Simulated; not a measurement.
Coupled-cluster diagnostics for `C#Cc1ccc(C#Cc2ccccc2)cc1`.

Geometry of the singlet (PBE-D4/def2-SVP):

```xyz
26

C     4.327    4.637   -2.730
C     3.559    3.813   -2.245
C     2.664    2.854   -1.681
C     2.630    2.633   -0.280
C     1.756    1.696    0.271
C     0.883    0.943   -0.556
C    -0.011   -0.014    0.008
C    -0.784   -0.841    0.495
C    -1.680   -1.800    1.060
C    -2.987   -1.419    1.458
C    -3.861   -2.362    2.010
C    -3.453   -3.696    2.177
C    -2.160   -4.084    1.787
C    -1.278   -3.148    1.234
C     0.919    1.166   -1.957
C     1.793    2.102   -2.509
H     5.004    5.362   -3.159
H     3.303    3.211    0.369
H     1.735    1.532    1.358
H    -3.302   -0.374    1.324
H    -4.873   -2.054    2.314
H    -4.143   -4.434    2.612
H    -1.836   -5.127    1.916
H    -0.265   -3.448    0.927
H     0.246    0.587   -2.606
H     1.814    2.266   -3.596
```

Correlated methods freeze 16 core orbitals.

Question: Estimate the CCSD(T) correlation energy, the shares of MP2 and (T), T1 and the reference's ⟨S²⟩ for: charge 0, singlet, own geometry in def2-SVP; and the rough time on 2 threads of AMD EPYC 7R13 on a shared host and a share (18 GiB) of an NVIDIA H100 80GB HBM3.

Answer: 
```csv
state,basis,correlation (eV),MP2 share (%),(T) share (%),T1,⟨S²⟩ (pure),wall time,remarks
"charge 0, singlet, own geometry",def2-SVP,-60.399,92.3,4.7,0.012,0.00 (0.00),13 s,restricted SCF unstable
```
Customary marks for T1 are 0.02 (closed shells), 0.045 (open shells) and about 0.05 (3d metals). T1 stays under 0.02 throughout.
